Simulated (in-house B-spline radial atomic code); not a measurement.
## Solving the quasi-particle equation for 7s of Og6+

Configuration [Rn] 5f14 6d10 7s2, start PBE, empty levels kept to 980 hartree. Computed with an all-electron radial atomic-structure program (B-spline basis): all electrons, scalar-relativistic (spin-free one-electron X2C), finite nucleus, each spin shell either full or empty, empty states to l = 9 with an (l + 1/2)⁻⁴ tail; G0W0 by contour deformation at full frequency.

The configuration is carried over from the isoelectronic series.

Without the two-electron picture change, the correlation of inner shells comes somewhat too large for so heavy an element.

At the mean-field level ε = -87.478 eV the matrix elements are Σx = -28.392 eV, v_xc = -23.503 eV and Σc(ε) = -2.388 eV, and the slope of the correlation self-energy is dΣc/dω = -0.0326. The quasi-particle energy solves E = ε + Σx − v_xc + Σc(E).

Task: What does the linearised equation give?

Result: Z = 1/(1 − dΣc/dω) = 1/1.0326 = 0.9684. The first-order shift is Σx − v_xc + Σc(ε) = -28.392 − (-23.503) + (-2.388) = -7.277 eV, so E ≈ ε + Z × shift = -87.478 + 0.9684 × (-7.277) = -94.525 eV.

Task: How does that compare with the full solution and with static screening?

Result: Solving the equation at full frequency dependence gives E = -94.527 eV, where Σc = -2.160 eV and the weight is 0.969; the linearised value is off by 2 meV. Leaving Z out would give -94.755 eV. Static COHSEX puts -4.643 eV in place of Σc and gives -97.010 eV, 2.48 eV deeper.

Time and hardware: the calculation behind this took 3.2 s of wall time on one thread of Intel Xeon Platinum 8488C (Sapphire Rapids). The host was shared with other jobs, which can slow a run.
